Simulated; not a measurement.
Reaction: BOF (fluoro(oxo)borane, SMILES O=BF) → F (doublet) + BO (SMILES [B]=O, doublet) (the B-F bond breaks)
Each species at its own B3LYP-D3(BJ)/def2-TZVP minimum.

Property: bond dissociation energy (enthalpy at 298 K, B3LYP-D3(BJ) rigid-rotor harmonic-oscillator terms), in kcal/mol. Radicals and triplets start from unrestricted determinants; spin-orbit coupling is neglected. CBS(X,Y): correlation extrapolated as X^-3, Hartree-Fock from the larger set (Q,5: extrapolated as (X+1)exp(-9√X)). A bracket is a step between two methods taken in the basis named. Functionals run without relativity, which enters their misses. Double hybrids freeze cores in their MP2 part. '+ core + X2C': CCSD(T) terms for core correlation (cc-pwCVTZ) and scalar relativity (cc-pVTZ-DK). The UHF reference of BO ([B]=O, doublet) is spin-contaminated (<S^2> up to 0.05 over the pure value in the sets run).

CCSD(T)/CBS(cc-pVQZ,cc-pV5Z) + [CCSDT(Q) - CCSD(T)]/cc-pVTZ + [CCSDTQ - CCSDT(Q)]/cc-pVDZ + core + X2C gives 160.5 kcal/mol.

### Question
How far off this value is PBE/def2-TZVPD, in which direction, and which of these levels come nearer: r2SCAN/def2-TZVPD, PBE0/def2-TZVPD, B2PLYP/def2-TZVPD, CCSD(T)/CBS(cc-pVQZ,cc-pV5Z) + core + X2C?

### Answer
PBE gives 163.0 kcal/mol, 2.5 kcal/mol above it. Differences of the others: r2SCAN/def2-TZVPD -3.3; PBE0/def2-TZVPD -2.5; B2PLYP/def2-TZVPD -0.9; CCSD(T)/CBS(cc-pVQZ,cc-pV5Z) + core + X2C 0.3 kcal/mol. Nearer than PBE: B2PLYP/def2-TZVPD, CCSD(T)/CBS(cc-pVQZ,cc-pV5Z) + core + X2C.
